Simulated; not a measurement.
All-electron atom: Am III in [Rn] 5f7.

Method: non-relativistic Kohn-Sham, PBE, spin-polarised, spherical densities, point nucleus; open shells are filled with parallel spins first (spin-orbit coupling, left out, can overturn this in heavy ions); relativity is left out, which matters for an element this heavy; computed with a radial shooting solver on a logarithmic mesh with Libxc functionals.

Energy parts (hartree):
| part | energy |
|---|---|
| total | -27699.7646 |
| kinetic | 27694.3892 |
| electron-nucleus | -65681.8982 |
| Hartree | 10746.7325 |
| exchange-correlation | -458.9882 |

Orbitals (lengths in bohr, moments of r in powers of bohr; r(max) is where P^2 peaks; r(90%) holds 90 % of the orbital's charge):
| orbital | occ. | eigenvalue (hartree) | <r> | r(max) | r(90%) |
|---|---|---|---|---|---|
| 1s down | 1 | -3946.592 | 0.01591 | 0.01057 | 0.0283 |
| 1s up | 1 | -3946.591 | 0.01591 | 0.01057 | 0.0283 |
| 2s up | 1 | -689.1859 | 0.06652 | 0.05713 | 0.102 |
| 2s down | 1 | -689.1833 | 0.06652 | 0.05713 | 0.102 |
| 2p up | 3 | -667.5399 | 0.05607 | 0.04419 | 0.0903 |
| 2p down | 3 | -667.5385 | 0.05607 | 0.04419 | 0.0903 |
| 3s up | 1 | -175.7012 | 0.1652 | 0.1541 | 0.240 |
| 3s down | 1 | -175.6618 | 0.1652 | 0.1541 | 0.240 |
| 3p up | 3 | -165.0383 | 0.1565 | 0.1443 | 0.233 |
| 3p down | 3 | -165.0021 | 0.1565 | 0.1443 | 0.233 |
| 3d up | 5 | -145.1164 | 0.1355 | 0.1123 | 0.208 |
| 3d down | 5 | -145.0901 | 0.1354 | 0.1123 | 0.208 |
| 4s up | 1 | -45.25084 | 0.3506 | 0.3347 | 0.498 |
| 4s down | 1 | -45.23651 | 0.3505 | 0.3347 | 0.498 |
| 4p up | 3 | -40.27353 | 0.3494 | 0.3310 | 0.502 |
| 4p down | 3 | -40.25811 | 0.3493 | 0.3311 | 0.502 |
| 4d up | 5 | -30.97949 | 0.3443 | 0.3180 | 0.507 |
| 4d down | 5 | -30.96063 | 0.3443 | 0.3180 | 0.507 |
| 4f up | 7 | -18.06071 | 0.3287 | 0.2681 | 0.505 |
| 4f down | 7 | -18.03029 | 0.3286 | 0.2682 | 0.505 |
| 5s up | 1 | -10.17321 | 0.7188 | 0.6834 | 1.01 |
| 5s down | 1 | -10.03727 | 0.7167 | 0.6819 | 1.01 |
| 5p up | 3 | -8.21195 | 0.7476 | 0.7027 | 1.06 |
| 5p down | 3 | -8.06890 | 0.7452 | 0.7009 | 1.06 |
| 5d up | 5 | -4.76693 | 0.8261 | 0.7507 | 1.20 |
| 5d down | 5 | -4.61033 | 0.8235 | 0.7479 | 1.20 |
| 6s up | 1 | -1.80851 | 1.616 | 1.469 | 2.30 |
| 6s down | 1 | -1.70158 | 1.648 | 1.488 | 2.35 |
| 6p up | 3 | -1.26757 | 1.816 | 1.611 | 2.62 |
| 6p down | 3 | -1.18335 | 1.865 | 1.641 | 2.70 |
| 5f up | 7 | -0.84991 | 1.183 | 0.9112 | 1.88 |
| 5f down | 0 | -0.69748 | 1.227 | 0.9086 | 1.98 |

The highest occupied level is 5f up at -23.127 eV. The density falls to 0.001 e/bohr^3 at r = 3.70 bohr.

Cost: the run behind this took 0.35 s (wall time) on one thread (processor not recorded).
